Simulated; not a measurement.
Species: Ac IV. Configuration: [Hg] 6p5 6f1 (not the ground configuration).

All-electron calculation, scalar-relativistic Kohn-Sham, SCAN, spin-polarised, spherical densities, finite nucleus; open shells are filled with parallel spins first (spin-orbit coupling, left out, can overturn this in heavy ions); meta-GGA in the generalised Kohn-Sham scheme; Fermi nuclear charge, rms radius 5.6697 fm. Program: a radial shooting solver on a logarithmic mesh with Libxc functionals.

Energy parts (Ry):
total: -51385.7740
kinetic: 59590.5517
electron-nucleus: -129171.0454
Hartree: 19085.4572
exchange-correlation: -890.7375

Orbitals (lengths in bohr, moments of r in powers of bohr):
| orbital | occ. | eigenvalue (Ry) | <1/r> |
|---|---|---|---|
| 1s up | 1 | -7874.531 | 115.7 |
| 1s down | 1 | -7874.528 | 115.7 |
| 2s up | 1 | -1458.071 | 27.27 |
| 2s down | 1 | -1458.069 | 27.27 |
| 2p up | 3 | -1225.073 | 23.16 |
| 2p down | 3 | -1225.070 | 23.16 |
| 3s up | 1 | -366.3497 | 10.08 |
| 3s down | 1 | -366.3470 | 10.08 |
| 3p up | 3 | -300.7936 | 8.914 |
| 3p down | 3 | -300.7904 | 8.914 |
| 3d up | 5 | -240.7035 | 8.293 |
| 3d down | 5 | -240.7002 | 8.293 |
| 4s up | 1 | -93.22177 | 4.379 |
| 4s down | 1 | -93.21846 | 4.379 |
| 4p up | 3 | -71.69041 | 3.888 |
| 4p down | 3 | -71.68745 | 3.888 |
| 4d up | 5 | -48.88790 | 3.508 |
| 4d down | 5 | -48.88381 | 3.508 |
| 4f up | 7 | -24.44942 | 3.153 |
| 4f down | 7 | -24.44369 | 3.153 |
| 5s up | 1 | -21.70743 | 1.935 |
| 5s down | 1 | -21.70476 | 1.934 |
| 5p up | 3 | -15.22284 | 1.678 |
| 5p down | 3 | -15.22199 | 1.678 |
| 5d up | 5 | -8.09592 | 1.374 |
| 5d down | 5 | -8.08381 | 1.377 |
| 6s up | 1 | -5.10719 | 0.8268 |
| 6s down | 1 | -5.01623 | 0.8291 |
| 6p up | 3 | -3.50001 | 0.6864 |
| 6p down | 2 | -3.41294 | 0.6845 |
| 6f up | 1 | -0.79305 | 0.2531 |

The highest occupied level is 6f up at -10.790 eV. Summed over all electrons, <r^2> = 75.17 bohr^2, which gives a Langevin (diamagnetic) susceptibility term of -59.5 x 10^-6 cm^3/mol. Spin moment in Bohr magnetons: 2.

The run behind this needed 0.41 s of wall time on one thread (processor not recorded).
